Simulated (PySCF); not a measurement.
PySCF input:

```python
from pyscf import gto, scf, dft

mol = gto.M(
    atom='''
    Ge   -0.00000000   -0.00000000   -1.22905116
    Br    0.00000000    0.00000000    1.12370392
    ''',
    basis='def2-tzvpd',
    charge=0,
    spin=1,
    symmetry='C2v',
    verbose=4,
)

mf = scf.UHF(mol).density_fit(auxbasis='def2-universal-jkfit')
mf.conv_tol = 1e-9
mf.max_cycle = 100
mf.max_memory = 1500
mf.kernel()
if not mf.converged:
    mf = mf.newton()
    mf.kernel(mf.make_rdm1())
mf.analyze()
```

Q: Which total energy does the run end on?

A: -4647.80690 Eh (HF/def2-TZVPD).
